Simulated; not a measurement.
## Worked example: C2H5Cl2Ga + GeH(CH3)Cl → C2H5ClGa + GeH(CH3)Cl2

Species: C2H5Cl2Ga `C[CH2][Ga]([Cl])[Cl]`, singlet; GeH(CH3)Cl, doublet; C2H5ClGa `C[CH2][Ga][Cl]`, doublet; GeH(CH3)Cl2, singlet. A radical takes Cl: the energy is the difference in strength between the Ga–Cl bond broken and the Ge–Cl bond made.

Shapes, held fixed at every level: PBE0-D4/def2-TZVP. Flexible molecules stand in one conformer, not always the lowest. Programs: an electronic-structure code. Electronic energies: no zero-point or thermal term.

At CCSD(T)/def2-TZVPP; 1 Eh = 2625.50 kJ/mol:

| species | energy (Eh) |
| --- | --- |
| C2H5Cl2Ga | -2922.119484 |
| GeH(CH3)Cl | -2575.776502 |
| C2H5ClGa | -2462.289275 |
| GeH(CH3)Cl2 | -3035.599565 |

Task: Work out ΔE of the reaction at this level.

Result: 
1. Products less reactants: (-2462.289275) + (-3035.599565) − [(-2922.119484) + (-2575.776502)] = 0.007146 Eh = +18.8 kJ/mol.

Other levels give +12.8 (PBE-D4/def2-TZVPP) to +22.6 kJ/mol (HF/def2-TZVPP). No measured value is set beside it here. Open shells run unrestricted. Relativity is left out for Ga, Ge. Outer-core shells of Ga, Ge are correlated, in sets that cover them unevenly.

Time and hardware: 23 timed runs behind this (inputs of 7 to 10 atoms) needed 0.8 s to 8.9 min of wall time each (median 8 s), on 4 threads of AMD EPYC 9R45 or Arm Neoverse V1 (where recorded). Some hosts were shared, and the program was a development build.
